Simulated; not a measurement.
Cu(CO)(OH) (CHCuO₂). Total charge 0; singlet. Geometry PBE0-D4/def2-TZVP.

```xyz
5

Cu   -0.1009   -0.0288    0.1603
C     0.3033   -1.0069   -1.2688
O     0.5689   -1.6127   -2.1813
O    -0.5470    0.8746    1.6109
H    -0.2244    1.7738    1.6788
```

The 6-31G sets use Cartesian d functions.

**Question.** Estimate the orbital energies around the gap (eV) with HF/6-31G, PBE-D4/def2-SVP, PBE-D4/def2-TZVP, BLYP-D4/def2-TZVP, r2SCAN-D4/def2-TZVPD.

**Answer.** 
```tsv
orbital	HF/6-31G	PBE-D4/def2-SVP	PBE-D4/def2-TZVP	BLYP-D4/def2-TZVP	r2SCAN-D4/def2-TZVPD
HOMO−5	-13.97	-7.82	-8.20	-8.09	-8.47
HOMO−4	-13.96	-6.96	-7.37	-7.30	-7.63
HOMO−3	-13.61	-6.95	-7.37	-7.29	-7.63
HOMO−2	-12.01	-6.93	-7.29	-7.21	-7.53
HOMO−1	-10.31	-5.74	-6.24	-6.16	-6.48
HOMO	-10.15	-5.30	-5.85	-5.75	-6.18
LUMO	1.08	-2.75	-3.06	-2.97	-3.00
LUMO+1	1.22	-2.64	-2.95	-2.86	-2.91
LUMO+2	3.07	-0.25	-0.50	-0.51	-0.28
LUMO+3	3.72	2.03	1.34	1.27	0.71
LUMO+4	3.90	2.87	2.03	1.99	0.76
LUMO+5	4.36	3.09	2.36	2.35	0.83
```

Run times: 5 timed runs behind this (inputs of 5 atoms) took 0.65 to 3.7 s of wall time each (median 2 s), on 4 threads of Intel Xeon at 2.5 GHz. The hosts were shared with other jobs. The program was a development build.
